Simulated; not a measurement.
Species: At. Configuration: [Hg] 6p5.

All-electron calculation, Dirac Kohn-Sham, BLYP, spin-unpolarised, spherical densities, point nucleus; open shells are shared between the two j in proportion to 2j + 1. Program: a radial shooting solver on a logarithmic mesh with Libxc functionals.

Energy parts (eV):
| part | energy |
|---|---|
| total | -623924.05 |
| kinetic | 737004.53 |
| electron-nucleus | -1587927.28 |
| Hartree | 238341.89 |
| exchange-correlation | -11343.20 |

Orbitals (lengths in bohr, moments of r in powers of bohr; <r^-3> diverges for s and p1/2):
orbital     occ.  eigenvalue (eV)  <r^-3>   <1/r>      <r>       <r^4>  small-component weight
1s1/2          2        -95766.62       -   107.4  0.01528   2.948e-07                1.06e-01
2s1/2          2        -17344.30       -   26.72  0.06355  0.00004160                2.47e-02
2p1/2          2        -16676.67       -   26.64  0.05195  0.00002433                2.48e-02
2p3/2          4        -14075.20   26580   20.80  0.06125  0.00004101                2.15e-02
3s1/2          2        -4230.522       -   9.780   0.1652    0.001493                8.35e-03
3p1/2          2        -3928.825       -   9.683   0.1559    0.001286                8.30e-03
3p3/2          4        -3342.372    6370   8.149   0.1728    0.001886                7.36e-03
3d3/2          4        -2852.511    1123   8.051   0.1498    0.001222                7.25e-03
3d5/2          6        -2729.234   901.6   7.719   0.1548    0.001368                7.00e-03
4s1/2          2        -995.7276       -   4.167   0.3630     0.03193                2.92e-03
4p1/2          2        -863.4945       -   4.055   0.3632     0.03331                2.83e-03
4p3/2          4        -717.0077    1601   3.525   0.3983     0.04778                2.46e-03
4d3/2          4        -503.0765   259.0   3.334   0.4000     0.05340                2.26e-03
4d5/2          6        -475.7758   202.8   3.218   0.4111     0.05929                2.17e-03
4f5/2          6        -196.9698   46.53   2.905   0.4150     0.07893                1.81e-03
4f7/2          8        -190.4755   43.93   2.861   0.4209     0.08339                1.78e-03
5s1/2          2        -185.5478       -   1.772   0.7890      0.6921                8.37e-04
5p1/2          2        -138.3231       -   1.653   0.8346      0.8970                7.48e-04
5p3/2          4        -108.4340   323.0   1.458   0.9206       1.335                6.30e-04
5d3/2          4         -41.4741   38.01   1.196    1.103       3.164                4.41e-04
5d5/2          6         -37.5594   29.11   1.152    1.141       3.645                4.15e-04
6s1/2          2         -19.1151       -  0.6657    1.955       28.35                1.51e-04
6p1/2    1.66667          -8.7068       -  0.5432    2.378       70.04                9.97e-05
6p3/2    3.33333          -5.7373   29.59  0.4607    2.775       135.8                7.20e-05

The highest occupied level is 6p3/2 at -5.737 eV. For comparison, the ionisation energy in NIST's Atomic Spectra Database is 9.318 eV (measured). In exact Kohn-Sham theory the highest level is minus the ionisation energy, but local and semilocal functionals leave it too shallow, through self-interaction and a potential that decays too fast; potentials with the right tail come closer. Summed over all electrons, <r^2> = 77.18 bohr^2, which gives a Langevin (diamagnetic) susceptibility term of -61.1 x 10^-6 cm^3/mol. The density falls to 0.001 e/bohr^3 at r = 4.69 bohr.

Beside tabulated values, note that spin-unpolarised runs miss the spin-polarisation part of the exchange energy of open shells.

Run time: the run behind this took 6.1 s of wall time on one thread (processor not recorded).
